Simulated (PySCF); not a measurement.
**Electron correlation in Lr(3+) (lawrencium, charge +3)**

[Rn] 5f14, closed-shell 1S. Calculation: PySCF 2.14, in cc-pVDZ-X2C (9s8p6d4f1g, 100 functions); the spin-free X2C one-electron Hamiltonian (Gaussian nucleus). Frozen: [Xe] 4f14 5d10; 22 electrons correlated.

```csv
level,correlation energy (mhartree)
CCSD,-815.86
(T),-14.43
CCSD(T),-830.29
```

Diagnostics: T1 = 0.0047, D1 = 0.0079, largest double amplitude 0.019.

Cost of the coupled-cluster step: of the order of 3 core-seconds, for 22 correlated electrons.
